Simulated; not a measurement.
Reaction (ligand exchange at the Al–O bond): `N=C[O][AlH2]` + `C[SiH2]N` → `C[SiH2][NH][AlH2]` + `N=CO`

Isolated molecules relaxed with PBE0-D4/def2-TZVP; ΔE leaves out vibrations. CBS: MP2 limit from def2 TZ/QZ plus the TZ coupled-cluster correction, frozen cores. This one scheme is used for every species. DFT in def2-TZVPP. B3LYP here is the variant with VWN-RPA as its local correlation; programs differ in this. One conformer a species, not always the lowest.

| level | ΔE (kJ/mol) | difference from CCSD(T)/CBS |
| --- | --- | --- |
| PBE-D4 | 5.2 | -5.3 |
| r2SCAN-D4 | 8.2 | -2.3 |
| PBE0-D4 | 6.0 | -4.5 |
| B3LYP-D4 | 12.6 | 2.1 |
| ωB97X-V | 10.4 | -0.1 |
| ωB97M-V | 9.4 | -1.1 |
| B2PLYP | 13.3 | 2.8 |
| PBE | 6.8 | -3.7 |
| r2SCAN | 8.7 | -1.8 |
| PBE0 | 7.5 | -3.0 |
| B3LYP | 15.1 | 4.6 |
| HF/def2-TZVPP | 19.0 | 8.5 |
| MP2/def2-TZVPP | 8.9 | -1.6 |
| SCS-MP2/def2-TZVPP | 11.2 | 0.7 |
| CCSD/def2-TZVPP | 10.9 | 0.4 |
| CCSD(T)/def2-TZVPP | 9.2 | -1.3 |
| HF/def2-QZVPP | 19.8 | 9.3 |
| MP2/def2-QZVPP | 9.9 | -0.6 |
| SCS-MP2/def2-QZVPP | 12.2 | 1.7 |
| HF/CBS(def2) | 20.0 | 9.5 |
| MP2/CBS(def2) | 10.2 | -0.3 |
| CCSD/CBS(def2) | 12.2 | 1.7 |
| CCSD(T)/CBS | 10.5 | 0 |

Largest T1 diagnostic among the species: 0.015.

In def2-TZVPP, CCSD(T) changes the Hartree–Fock value by −9.8 kJ/mol (the triples alone add −1.7 kJ/mol) and MP2 changes it by −10.1 kJ/mol.

CCSD(T)/CBS has its own doubt, a few kJ/mol and more with outer-core shells, so smaller differences from it don't rank the levels.

Wall times of runs on species here (6 to 12 atoms): PBE-D4/def2-TZVPP single point (4 runs), 0.9 to 2.6 s each on 2 to 4 threads; wB97X-V/def2-TZVPP single point (4 runs), 2.7 to 8.5 s each on 2 to 4 threads; MP2/def2-QZVPP single point (3 runs), 16 to 21 s each on 2 to 4 threads; CCSD(T)/def2-QZVPP single point, 9.2 min on 2 threads. They ran on Arm Neoverse V1 or Arm Neoverse V2 (where recorded). Some hosts were shared, so the times are rough. The program was a development build.
